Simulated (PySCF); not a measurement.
# Ionisation energy of U⁵⁴⁺ by level of theory

U⁵⁴⁺ [Kr] 4d2 (3F) → U⁵⁵⁺ [Kr] 4d1 (2D), as a difference of total energies. Computed with PySCF 2.14 in an even-tempered Gaussian basis (18 s from 7.7 bohr⁻², ratio 2.5; 14 p from 10 bohr⁻², ratio 2.5; 8 d from 10 bohr⁻², ratio 2.5; 4 f from 41 bohr⁻², ratio 2.7; 3 g from 61 bohr⁻², ratio 2.7), with scalar relativity by spin-free X2C-1e. Correlated levels: outer shells: [Ar] 3d10 frozen; virtual orbitals above 40 to 60 times the deepest correlated orbital energy dropped. The calculations carry no spin-orbit coupling.

```
                method  ionisation energy (eV)
                   UHF                  3195.7
                   LDA                  3197.1
                   PBE                  3197.4
                  PBE0                  3197.4
                r2SCAN                  3197.3
    MP2 (outer shells)                  3195.3
SCS-MP2 (outer shells)                  3195.3
```

Spin-orbit coupling is strong in these open shells (close to jj coupling). The scalar numbers leave it out and a first-order estimate fails, so it can dominate the gap to the real levels.

Breit and QED terms and the two-electron picture change are absent.

For comparison: 3228 ± 5 eV (theoretical estimate listed by NIST; NIST Atomic Spectra Database, ionization energies).
